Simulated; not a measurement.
The same substitution along the group B, Al, Ga, In.

Gas-phase electronic energies from the program, PBE0-D4/def2-TZVP geometries. CCSD(T)/CBS is the MP2 limit (def2-TZVPP, def2-QZVPP) plus CCSD(T) − MP2 in def2-TZVPP, frozen cores. This one scheme is used for every species. Functionals use def2-TZVPP. Elements past krypton have def2 core potentials. For Ga, In outer-core shells are correlated without core-valence functions, which leaves a few kJ/mol of doubt a bond. Scalar relativity is left out up to krypton. Each species was taken in one conformer, which may not be the lowest.

| reaction | CCSD/CBS(def2) (kJ/mol) | ωB97M-V (kJ/mol) | HF/CBS(def2) (kJ/mol) | MP2/CBS(def2) (kJ/mol) | CCSD(T)/CBS(def2) (kJ/mol) |
| --- | --- | --- | --- | --- | --- |
| `C=CB(Cl)Cl` + `OCc1ccccc1` → `C=COCc1ccccc1` + `ClBCl` | 82 | 78 | 73 | 87 | 82 |
| `C=[CH][Al]([Cl])[Cl]` + `OCc1ccccc1` → `C=COCc1ccccc1` + `[Cl][AlH][Cl]` | 71 | 66 | 62 | 74 | 70 |
| `C=[CH][Ga]([Cl])[Cl]` + `OCc1ccccc1` → `C=COCc1ccccc1` + `[Cl][GaH][Cl]` | 65 | 55 | 50 | 70 | 65 |
| `C=[CH][In]([Cl])[Cl]` + `OCc1ccccc1` → `C=COCc1ccccc1` + `[Cl][InH][Cl]` | 51 | 40 | 35 | 58 | 51 |

Largest T1 diagnostic: 0.013, for `[Cl][InH][Cl]`.

Wall times of runs on species here: PBE0-D4/def2-TZVP vibrational analysis (8 runs), 11 s to 9 min each. They ran on 2 to 4 threads of various AMD EPYC and Arm Neoverse processors (where recorded), plus one NVIDIA H100 GPU for one of the runs. Some shared hosts and GPUs; development build.
